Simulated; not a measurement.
`B[SiH](F)I` + `[BH2][AlH][OH]` → `B[O][AlH][BH2]` + `F[SiH2]I`  (cleavage of the B–Si bond)

Isolated molecules relaxed with PBE0-D4/def2-TZVP; ΔE leaves out vibrations. CCSD(T)/CBS adds triple-zeta CCSD(T) − MP2 to the extrapolated MP2 energy (def2 sets, frozen cores). Functionals use def2-TZVPP. B3LYP here is the variant with VWN-RPA as its local correlation; programs differ in this. def2 core potentials past Kr. For I outer-core shells are correlated without core-valence functions, which leaves a few kJ/mol of doubt a bond. One conformer a species, not always the lowest. Close contacts that the SMILES don't draw, and that count in the energies: I···B 2.62 Å in `B[SiH](F)I`.

```json
{"level": "PBE0-D4", "ΔE (kJ/mol)": "-137.2"}
{"level": "B3LYP-D4", "ΔE (kJ/mol)": "-157.1"}
{"level": "BLYP", "ΔE (kJ/mol)": "-155.3"}
{"level": "r2SCAN", "ΔE (kJ/mol)": "-143.6"}
{"level": "CAM-B3LYP", "ΔE (kJ/mol)": "-170.2"}
{"level": "CCSD/def2-SVP", "ΔE (kJ/mol)": "-183.4"}
{"level": "CCSD(T)/def2-TZVPP", "ΔE (kJ/mol)": "-152.3"}
{"level": "MP2/def2-QZVPP", "ΔE (kJ/mol)": "-152.1"}
```

(1) What does CCSD(T)/CBS give? (An estimate is asked.)

(2) What do rigid-rotor, harmonic-oscillator terms from PBE0-D4/def2-TZVP frequencies (298.15 K, 1 bar) make of the CCSD(T)/CBS value? (Best estimate.)

Largest T1 diagnostic among the species: 0.014.

## Answers

(1) The calculation gave: -150.3 kJ/mol. The listed levels differ from it by 13.1, -6.8, -5.0, 6.7, -19.9, -33.1, -2.0, -1.8 kJ/mol.

(2) The calculation gave: ΔZPE = -2.2 kJ/mol, ΔH = -152.3 kJ/mol, ΔS = 11 J/(mol·K), ΔG = -155.7 kJ/mol.

Leaving LDA and LC-ωPBE aside and taking each functional with its dispersion term where it has one, the values, not all of them listed here, spread over 47.9 kJ/mol, from BHLYP-D4 to revPBE-D4. LDA lies +5.8 kJ/mol from PBE without D4. In def2-TZVPP, CCSD(T) changes the Hartree–Fock value by +54.4 kJ/mol (the triples alone add +8.3 kJ/mol) and MP2 changes it by +54.1 kJ/mol.

CCSD(T)/CBS has its own doubt, a few kJ/mol and more with outer-core shells, so smaller differences from it don't rank the levels.

Wall-clock times of runs on species here (5 to 9 atoms): CCSD(T)/def2-SVP single point (4 runs), 0.9 to 5.5 s each; PBE-D4/def2-TZVPP single point (4 runs), 1.1 to 3.2 s each; BHLYP-D4/def2-TZVPP single point (4 runs), 1.6 to 3.8 s each; B3LYP-D4/def2-TZVPP single point (4 runs), 1.8 to 6 s each; PBE0-D4/def2-TZVP relaxation (4 runs), 9 to 45 s each; PBE0-D4/def2-TZVP vibrational analysis (4 runs), 22 s to 2.3 min each. They ran on 2 threads of Arm Neoverse V1 or Arm Neoverse V2 (where recorded). Some hosts were shared, and the program was a development build.
